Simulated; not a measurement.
Spin states of NiC, started linear. Each multiplicity (1, 3, 5) was relaxed separately from this start (or a copy with other small noise):

```xyz
2

Ni    -0.0271     0.0127    -1.0172
C      0.0271    -0.0127     1.0172
```

Charge 0. Energies are electronic, without zero-point terms. Only these multiplicities were tried. The multiplicity alone is fixed; the spatial state is the one that the search reached.

Results with B3LYP (VWN5)/def2-TZVP (unrestricted):

```tsv
state	ΔE (kcal/mol)	<S²>	point group	bonding	Hessian
broken-symmetry M_S = 0 state	0.0	0.34	C∞v	same bonds	minimum
triplet	6.1	2.07	C∞v	same bonds	minimum
quintet	18.2	6.02	C∞v	same bonds	minimum
```

- broken-symmetry M_S = 0 state: Distances (Å): Ni1–C2 1.613.
- triplet: Bonds (Å): Ni1–C2 1.627.
- quintet: Bond lengths (Å): Ni1–C2 1.778.

broken-symmetry M_S = 0 state: With <S²> = 0.34, this M_S = 0 solution mixes singlet and triplet and is not a pure singlet.
